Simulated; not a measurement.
Species: the tungsten ion W+. Configuration: [Kr] 4d10 4f14 5s2 5p5 5d5 6s1 (not the ground configuration). Calculated with a radial shooting solver on a logarithmic mesh with Libxc functionals: scalar-relativistic Kohn-Sham, LDA (Slater exchange, Perdew-Wang correlation), spin-polarised, spherical densities, point nucleus; open shells are filled with parallel spins first (spin-orbit coupling, left out, can overturn this in heavy ions).

X-ray form factor f0, the Fourier transform of the density (f0(0) = 73):

| sin(theta)/lambda (1/angstrom) | f0 (electrons) |
|---|---|
| 0.05 | 72.047 |
| 0.1 | 69.516 |
| 0.15 | 66.107 |
| 0.2 | 62.426 |
| 0.25 | 58.799 |
| 0.3 | 55.348 |
| 0.4 | 49.077 |
| 0.5 | 43.638 |
| 0.6 | 38.942 |
| 0.8 | 31.317 |
| 1 | 25.565 |
| 1.25 | 20.580 |
| 1.5 | 17.448 |
| 2 | 13.804 |

Time and hardware: the run behind this took 0.32 s of wall time on one thread of Intel Xeon Platinum 8375C. The host was shared with other jobs, which can slow a run.
